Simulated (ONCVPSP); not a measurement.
**PBE ONCV dataset for Cu, scalar-relativistic all-electron reference.**

copper, optimised norm-conserving Vanderbilt (ONCV), made with ONCVPSP 4.0.1 (PBE, scalar-relativistic). Core [Ar], reference 3d10 4s0.75 4p0.25. Waves: 4s: rc 1.70 bohr, ncon 3, nbas 6, qcut 4.5 1/bohr, 2 projectors, debl 1.2 Ha; 4p: rc 2.90 bohr, ncon 3, nbas 7, qcut 2.8 1/bohr, 2 projectors, debl 0.8 Ha; 3d: rc 1.60 bohr, ncon 4, nbas 9, qcut 7.9 1/bohr, 1 projector. Local part: polynomial inside 1.05 bohr (lpopt 3, dvloc0 6 Ha). Core correction: Teter function, fcfact 5.75, rcfact 1.2.

**Question.** Estimate the cutoffs (Ha) at which the residual kinetic energy of the hardest occupied pseudo-wave falls to 1 and 0.1 mHa per electron.

**Answer.** 32 Ha and 113 Ha.

**Question.** What does a ghost test show?

**Answer.** Ghosts flagged at negative energy: s at -108.2 eV; no localised positive-energy state flagged. A true bound ghost makes a file unfit for plane-wave use.

**Question.** Which valence shell sets the plane-wave cutoff?

**Answer.** 3d: 32 Ha for 1 mHa per electron, against 6 Ha for 4s.

Its largest configuration-test error is +10 meV (3d10 4s0 4p0). 2 of 4 tests not solved or not reliable.

The ONCVPSP run behind this took 3 s of wall time on one thread (processor not recorded).
